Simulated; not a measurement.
C₃₂H₁₆ClN₈Sc⁺, that is ScCl phthalocyanine with one electron fewer. Charge 1, multiplicity 2. Geometry r2SCAN-D4/def2-SVP, that of the neutral singlet; atoms count from 1.

```xyz
58

C    -3.981   -4.057    3.319
C    -3.131   -3.759    4.404
C    -2.098   -2.826    4.281
C    -1.946   -2.192    3.045
C    -2.797   -2.490    1.959
C    -3.823   -3.431    2.080
C    -2.346   -1.671    0.842
N    -2.872   -1.738   -0.373
C    -2.406   -1.086   -1.428
N    -1.356   -0.195   -1.466
C    -1.133    0.177   -2.774
N    -0.162    0.951   -3.237
C     0.810    1.460   -2.494
N     0.971    1.344   -1.130
C     2.162    1.933   -0.769
N     2.717    1.959    0.434
C     2.220    1.352    1.502
N     1.040    0.645    1.590
C     0.946    0.089    2.847
N     0.006   -0.729    3.298
C    -0.995   -1.197    2.566
N    -1.286   -0.895    1.254
C     2.105    0.494    3.632
C     2.491    0.219    4.947
C     3.694    0.770    5.394
C     4.496    1.563    4.547
C     4.116    1.831    3.230
C     2.907    1.289    2.785
C     2.788    2.503   -1.956
C     3.983    3.202   -2.143
C     4.298    3.605   -3.443
C     3.447    3.307   -4.528
C     2.258    2.598   -4.344
C     1.937    2.205   -3.042
C    -2.120   -0.472   -3.627
C    -2.342   -0.432   -5.006
C    -3.392   -1.201   -5.513
C    -4.193   -1.995   -4.666
C    -3.966   -2.044   -3.289
C    -2.922   -1.268   -2.779
H    -4.778   -4.793    3.455
H    -3.287   -4.270    5.358
H    -1.430   -2.590    5.113
H    -4.473   -3.657    1.231
H     1.864   -0.402    5.592
H     4.026    0.583    6.419
H     5.431    1.977    4.935
H     4.730    2.441    2.563
H     4.637    3.423   -1.295
H     5.221    4.161   -3.628
H     3.729    3.639   -5.531
H     1.593    2.358   -5.177
H    -1.712    0.184   -5.652
H    -3.602   -1.189   -6.586
H    -5.006   -2.583   -5.101
H    -4.576   -2.660   -2.624
Sc   -0.601    0.858    0.236
Cl   -1.894    2.700    0.744
```

Single mean-field runs in def2-SVP are fitted with def2-universal-jkfit.

Estimate the Mulliken populations of the heavy atoms from the PBE0/def2-SVP orbitals of the program.


```csv
atom,charge (e),spin (α − β),d electrons
C1,0.00,0.01,–
C2,0.00,0.01,–
C3,0.00,0.05,–
C4,-0.01,-0.03,–
C5,-0.01,-0.03,–
C6,0.00,0.05,–
C7,0.23,0.16,–
N8,-0.12,-0.08,–
C9,0.23,0.16,–
N10,-0.48,-0.05,–
C11,0.23,0.16,–
N12,-0.12,-0.08,–
C13,0.23,0.16,–
N14,-0.48,-0.05,–
C15,0.23,0.16,–
N16,-0.12,-0.08,–
C17,0.23,0.16,–
N18,-0.48,-0.05,–
C19,0.23,0.16,–
N20,-0.12,-0.08,–
C21,0.23,0.16,–
N22,-0.48,-0.05,–
C23,-0.01,-0.03,–
C24,0.00,0.05,–
C25,0.00,0.01,–
C26,0.00,0.01,–
C27,0.00,0.05,–
C28,-0.01,-0.03,–
C29,-0.01,-0.03,–
C30,0.00,0.05,–
C31,0.00,0.01,–
C32,0.00,0.01,–
C33,0.00,0.05,–
C34,-0.01,-0.03,–
C35,-0.01,-0.03,–
C36,0.00,0.05,–
C37,0.00,0.01,–
C38,0.00,0.01,–
C39,0.00,0.05,–
C40,-0.01,-0.03,–
Sc57,0.98,0.01,1.16
Cl58,-0.27,0.00,–
```
Mulliken values depend strongly on the basis.

Where does the spin sit?

Summed by element: C 1.55, N -0.53, H -0.02, Sc 0.01, Cl 0.00, of 1 unpaired in all. Largest on single atoms: C13 0.16, C15 0.16, C11 0.16.

And the Mayer bond orders between heavy atoms (over 0.3, the first 40 of 53)?

N10–Sc57 0.51 (2.14 Å); N14–Sc57 0.51 (2.14 Å); N18–Sc57 0.51 (2.14 Å); N22–Sc57 0.51 (2.14 Å); Sc57–Cl58 1.26 (2.31 Å); C1–C2 1.37 (1.41 Å); C1–C6 1.37 (1.40 Å); C2–C3 1.37 (1.40 Å); C3–C4 1.38 (1.40 Å); C4–C5 1.34 (1.41 Å); C4–C21 1.03 (1.46 Å); C5–C6 1.38 (1.40 Å); C5–C7 1.03 (1.46 Å); C7–N8 1.56 (1.33 Å); C7–N22 1.19 (1.38 Å); N8–C9 1.56 (1.33 Å); C9–N10 1.19 (1.38 Å); C9–C40 1.03 (1.46 Å); N10–C11 1.19 (1.38 Å); C11–N12 1.56 (1.33 Å); C11–C35 1.03 (1.46 Å); N12–C13 1.56 (1.33 Å); C13–N14 1.19 (1.38 Å); C13–C34 1.03 (1.46 Å); N14–C15 1.19 (1.38 Å); C15–N16 1.56 (1.33 Å); C15–C29 1.03 (1.46 Å); N16–C17 1.56 (1.33 Å); C17–N18 1.19 (1.38 Å); C17–C28 1.03 (1.46 Å); N18–C19 1.19 (1.38 Å); C19–N20 1.56 (1.33 Å); C19–C23 1.03 (1.46 Å); N20–C21 1.56 (1.33 Å); C21–N22 1.19 (1.38 Å); C23–C24 1.38 (1.40 Å); C23–C28 1.34 (1.41 Å); C24–C25 1.37 (1.40 Å); C25–C26 1.37 (1.41 Å); C26–C27 1.37 (1.40 Å).
